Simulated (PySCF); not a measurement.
## Two-component Hartree-Fock for Po³⁺ (polonium, charge +3)

Start: [Xe] 4f14 5d10 6s2 6p1; 6p3/2 filled at m_j = +3/2. Calculated with PySCF 2.14 in x2c-TZVPPall-2c (11s11p9d3f, 110 functions): generalised Hartree-Fock with the X2C-1e Hamiltonian and a Gaussian nucleus; one run each with spin-orbit coupling (SO) screened by Boettger's factors, then bare. This is a chosen level, not necessarily the ground level.

| spinor shell | electrons | ε, screened SO (eV) | ε, bare SO (eV) | weight of nominal j (bare SO) | rms radius, bare SO (bohr) |
| --- | --- | --- | --- | --- | --- |
| 1s1/2 | 2 | -93629.7 | -93627.0 | 1.000 | 0.0175 |
| 2s1/2 | 2 | -17080.3 | -17079.4 | 1.000 | 0.0706 |
| 2p1/2 | 2 | -16394.4 | -16449.2 | 1.000 | 0.0594 |
| 2p3/2 | 4 | -13933.5 | -13917.7 | 1.000 | 0.0682 |
| 3s1/2 | 2 | -4242.1 | -4241.8 | 1.000 | 0.180 |
| 3p1/2 | 2 | -3932.7 | -3944.9 | 1.000 | 0.171 |
| 3p3/2 | 4 | -3372.5 | -3368.8 | 1.000 | 0.189 |
| 3d3/2 | 4 | -2873.1 | -2883.0 | 1.000 | 0.165 |
| 3d5/2 | 6 | -2755.2 | -2748.9 | 1.000 | 0.170 |
| 4s1/2 | 2 | -1049.7 | -1049.6 | 1.000 | 0.393 |
| 4p1/2 | 2 | -913.43 | -916.51 | 1.000 | 0.395 |
| 4p3/2 | 4 | -772.54 | -771.61 | 1.000 | 0.431 |
| 4d3/2 | 4 | -551.23 | -553.50 | 1.000 | 0.436 |
| 4d5/2 | 6 | -524.22 | -522.79 | 1.000 | 0.449 |
| 4f5/2 | 6 | -233.64 | -235.31 | 1.000 | 0.464 |
| 4f7/2 | 8 | -227.69 | -226.39 | 1.000 | 0.468 |
| 5s1/2 | 2 | -226.28 | -226.27 | 1.000 | 0.865 |
| 5p1/2 | 2 | -175.85 | -176.49 | 1.000 | 0.923 |
| 5p3/2 | 4 | -148.11 | -147.93 | 1.000 | 1.01 |
| 5d3/2 | 4 | -74.067 | -74.404 | 0.999 | 1.21 |
| 5d5/2 | 6 | -70.320 | -70.126 | 0.999 | 1.26 |
| 6s1/2 | 2 | -47.515 | -47.519 | 1.000 | 2.08 |
| 6p3/2 | 1 | -33.423 | -33.404 | 1.000 | 2.60 |

```csv
quantity,screened SO,bare SO
E (hartree),-22217.76314,-22220.37858
M_J,3/2,3/2
⟨J²⟩,3.755,3.755
⟨L²⟩,2.215,2.232
⟨S²⟩,0.964,0.981
```

Each row is a mean over spinors that exchange with the open shell spreads, by up to 2.218 eV (6s1/2).

Breit and QED terms are absent; they matter most for the inner s and p1/2 levels.

Densities and radii are taken from the X2C orbitals without a picture-change correction, which distorts them close to the nucleus.
